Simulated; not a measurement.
A nudged elastic band was laid between two geometries of C4H11BS (17 atoms, charge 0, multiplicity 1).

Computed with RKS PBE0-D4/6-31G*.

```json
{
 "movable images": "7",
 "climbing image": "yes",
 "spring": "5.0 eV/Å²",
 "optimiser": "quadratic models (default)",
 "start path": "through a guess of the saddle point",
 "force threshold": "0.03 eV/Å",
 "iteration limit": "35",
 "end points": "relaxed"
}
```

First end point:

```xyz
17
Properties=species:S:1:pos:R:3
C 2.014 -2.607 -0.892
B 1.191 -1.284 -1.055
S -0.208 -0.961 -0.007
C -0.839 0.669 -0.556
C -0.712 1.747 0.513
C -1.539 1.472 1.762
H 1.981 -3.177 -1.831
H 3.073 -2.368 -0.730
H 1.681 -3.263 -0.082
H 1.472 -0.467 -1.890
H -1.891 0.527 -0.828
H -0.291 0.945 -1.461
H -1.032 2.697 0.063
H 0.345 1.868 0.780
H -1.444 2.288 2.485
H -2.602 1.366 1.515
H -1.218 0.548 2.256
```

Last end point:

```xyz
17
Properties=species:S:1:pos:R:3
C 1.931 -2.731 -0.999
B 1.113 -1.404 -1.159
S 0.492 -0.554 0.273
C -0.379 0.910 -0.411
C -0.733 1.903 0.688
C -1.750 1.373 1.691
H 1.424 -3.541 -1.542
H 2.912 -2.624 -1.481
H 2.087 -3.057 0.033
H 0.887 -0.931 -2.239
H -1.284 0.562 -0.919
H 0.274 1.370 -1.156
H -1.131 2.804 0.203
H 0.183 2.211 1.207
H -2.681 1.083 1.190
H -1.369 0.493 2.220
H -1.995 2.133 2.440
```

(1) What changes between the two ends?

(2) What energy profile does the band end with?

(3) What is the geometry of the highest image?

(4) What are the harmonic wavenumbers there?

The band took 22 iterations and roughly 24 core-minutes.

Results:

(1) No bond is made or broken. The dihedral C4–C5–C6–H17 goes from 62 to -178°.

(2) The forces met the threshold. The highest image is number 5 of 0 to 8, 14.0 kJ/mol above the first end and 12.0 kJ/mol above the last; the last end lies 2.1 kJ/mol above the first. A vibrational analysis at the climbing image gives one clearly imaginary mode, 239i cm⁻¹: a first-order saddle point.

```json
{"image": "0", "path coordinate (Å)": "0.00", "energy (kJ/mol)": "0.0", "dihedral C4–C5–C6–H17 (°)": "62"}
{"image": "1", "path coordinate (Å)": "0.59", "energy (kJ/mol)": "0.5", "dihedral C4–C5–C6–H17 (°)": "62"}
{"image": "2", "path coordinate (Å)": "1.18", "energy (kJ/mol)": "1.2", "dihedral C4–C5–C6–H17 (°)": "65"}
{"image": "3", "path coordinate (Å)": "1.77", "energy (kJ/mol)": "4.1", "dihedral C4–C5–C6–H17 (°)": "79"}
{"image": "4", "path coordinate (Å)": "2.37", "energy (kJ/mol)": "10.5", "dihedral C4–C5–C6–H17 (°)": "100"}
{"image": "5", "path coordinate (Å)": "2.96", "energy (kJ/mol)": "14.0", "dihedral C4–C5–C6–H17 (°)": "121"}
{"image": "6", "path coordinate (Å)": "4.14", "energy (kJ/mol)": "3.6", "dihedral C4–C5–C6–H17 (°)": "164"}
{"image": "7", "path coordinate (Å)": "5.33", "energy (kJ/mol)": "2.5", "dihedral C4–C5–C6–H17 (°)": "-170"}
{"image": "8", "path coordinate (Å)": "6.51", "energy (kJ/mol)": "2.1", "dihedral C4–C5–C6–H17 (°)": "-178"}
```

(3) 
```xyz
17
Properties=species:S:1:pos:R:3
C 1.999 -2.696 -0.931
B 1.178 -1.375 -1.125
S 0.162 -0.752 0.193
C -0.607 0.770 -0.483
C -0.737 1.850 0.583
C -1.681 1.475 1.738
H 1.704 -3.427 -1.695
H 3.065 -2.498 -1.109
H 1.896 -3.166 0.052
H 1.211 -0.761 -2.157
H -1.593 0.500 -0.875
H 0.010 1.110 -1.320
H -1.098 2.758 0.082
H 0.262 2.091 0.964
H -2.534 2.158 1.801
H -2.084 0.463 1.617
H -1.170 1.498 2.705
```

(4) 239i, 12i, 104, 133, 144, 196, 266, 338, 437, 666, 691, 720, 841, 886, 904, 913, 943, 1038, 1074, 1090, 1122, 1178, 1232, 1273, 1343, 1365, 1387, 1454, 1490, 1494, 1500, 1515, 1528, 1537, 2632, 3054, 3074, 3082, 3095, 3118, 3120, 3152, 3156, 3163, 3167 cm⁻¹.

The run took 12 min on 2 threads of Intel(R) Xeon(R) Platinum 8259CL CPU @ 2.50GHz (Skylake/Cascade Lake), with other jobs on the host, peak memory 0.34 GiB.
